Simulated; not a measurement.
Reactions of `C#CCCCCCC`.

Isolated molecules relaxed with PBE0-D4/def2-TZVP; ΔE leaves out vibrations. CCSD(T)/CBS is the MP2 limit (def2-TZVPP, def2-QZVPP) plus CCSD(T) − MP2 in def2-TZVPP, frozen cores. This one scheme is used for every species. Functionals use def2-TZVPP. B3LYP here is the variant with VWN-RPA as its local correlation; programs differ in this. For Se outer-core shells are correlated without core-valence functions, which leaves a few kJ/mol of doubt a bond. Scalar relativity is left out up to krypton. Each species was taken in one conformer, which may not be the lowest.

| reaction | r2SCAN-D4 (kJ/mol) | PBE-D4 (kJ/mol) | B3LYP-D4 (kJ/mol) | CCSD(T)/CBS(def2) (kJ/mol) |
| --- | --- | --- | --- | --- |
| `C#CCCCCCC` + HCl → `C#CCCCl` + `CCCC` | 15 | 14 | 14 | 21 |
| `C#CCCCCCC` + H₂S → `C#CCCS` + `CCCC` | 6 | 3 | 5 | 9 |
| `C#CCCCCCC` + `[AlH2][SH]` → `CCC[S][AlH2]` + `C#CCCC` | 10 | 6 | 8 | 13 |
| `C#CCCCCCC` → `CCC#CCCCC` | -26 | -28 | -26 | -18 |
| `C#CCCCCCC` + H₂O → `C#CCCCO` + `CCC` | 40 | 40 | 38 | 51 |
| `C#CCCCCCC` + `CCCCCC` → `CCCCCCCCCCCC` + `C#C` | 33 | 34 | 32 | 24 |
| `C#CCCCCCC` + H₂Se → `CC[SeH]` + `C#CCCCC` | 1 | -2 | -1 | 2 |
| `C#CCCCCCC` + H₂ → `C#CCCC` + `CCC` | -63 | -61 | -66 | -59 |
| `C#CCCCCCC` + `C1N[SiH2]S1` → `C#CN1CS[SiH2]1` + `CCCCCC` | 14 | 10 | 10 | 26 |
| `C#CCCCCCC` + `CC` → `C#CCCCCCCC` + CH₄ | -7 | -6 | -6 | -8 |

Largest T1 diagnostic: 0.013, for `C#C`.

Wall-clock times of runs on species here (2 to 38 atoms): PBE-D4/def2-TZVPP single point (25 runs), 0.1 to 8 s each on 2 to 11 threads, plus one NVIDIA H100 GPU for 6 of the runs; PBE0-D4/def2-TZVP vibrational analysis (18 runs), 0.15 s to 4.7 min each on 2 to 4 threads, plus one NVIDIA H100 GPU for one of the runs. They ran on various AMD EPYC and Arm Neoverse processors (where recorded). Some hosts and some GPUs were shared, and the program was a development build.
